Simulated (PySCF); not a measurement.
C4H5, SMILES C=[C]C=C (connectivity only; charge and spin as stated), charge +1, multiplicity 1. Atoms are numbered in the order given.

```xyz
9

C     -0.1766     1.8419     0.0000
C      0.1660     0.6078     0.0000
C      0.5474    -0.7115     0.0000
C     -0.4231    -1.6798     0.0000
H     -0.3270     2.3877     0.9456
H     -0.3270     2.3877    -0.9456
H      1.6150    -0.9637     0.0000
H     -1.4875    -1.4191     0.0000
H     -0.1554    -2.7430     0.0000
```
Charge +1, spin multiplicity 1.

The structure is a stationary point at PBE0-D3(BJ)/def2-SVP. The multiplicity is an assumed one; other spin states were not compared. The isomer is the one that the SMILES or the coordinates give; other isomers of the formula were not compared. The values are those of a single conformer.

Calculation: PySCF with CAM-B3LYP/def2-TZVPD.

Mulliken values depend strongly on the basis, most of all with diffuse functions as here. Atomic charges (e):

```tsv
atom	meta-Löwdin	IAO	Mulliken
C1	-0.20	-0.27	-0.43
C2	0.27	0.28	0.36
C3	-0.13	-0.17	-0.18
C4	0.04	-0.03	-0.39
H5	0.23	0.26	0.32
H6	0.23	0.26	0.32
H7	0.19	0.22	0.33
H8	0.19	0.22	0.35
H9	0.19	0.23	0.31
```
